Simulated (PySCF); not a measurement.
Spin states and ions at one geometry of [CmOS]−

PySCF 2.14.0, UKS PBE0, Cm Stuttgart RSC 1997 with ECP60, O def2-SVP, S def2-SVP; non-relativistic Hamiltonian with scalar-relativistic core potentials where named; density fitting; no spin-orbit coupling; singlets restricted, open shells unrestricted. The geometry is relaxed for charge -1, octet, vacuum:

```xyz
3

Cm    0.0000    0.0000    0.1847
O     0.0000    0.0000    2.0499
S     0.0000    0.0000   -2.3093
```

Energies count from the relaxed state; an electron taken off or put on is at rest in vacuum. Charges and spins are Mulliken's.

```tsv
state	energy (eV)	spin squared	charge on Cm1 (e)	spin on Cm1 (e)	dipole about the centre of mass (D)
charge -1, octet, vacuum	0.00	16.08	0.02	7.56	3.60
charge -1, multiplicity 10, vacuum	1.35	24.76	0.00	8.02	1.65
charge 0, septet, vacuum	1.81	12.50	0.81	6.57	2.02
```

Problem. What does the state charge 0, nonet, vacuum give?

Solution. energy (eV) 2.87, spin squared 20.09, charge on Cm1 (e) 0.70, spin on Cm1 (e) 7.17, dipole about the centre of mass (D) 0.74.

With an electron taken off (septet, the lower of the two states computed) the charges change, summed by element, by Cm +0.78 e, O +0.05 e, S +0.16 e. The vertical ionisation energy is 1.81 eV, against −ε(HOMO) = 0.28 eV over both spins of the relaxed state. The level lies 1.5 eV too high, as is usual for semilocal functionals and global hybrids, which keep a self-interaction error.

Open shells may have lower solutions than those found. Spin squared well over S(S+1) tells of spin contamination.

The relaxed state is spin-contaminated (spin squared 16.08 against 15.75).

Run times: 5 timed runs behind this (inputs of 3 atoms) needed 3.5 to 25 s of wall time each (median 11 s), on 4 threads of Intel Xeon Platinum 8259CL (Skylake/Cascade Lake). The hosts were shared with other jobs, which can slow a run.
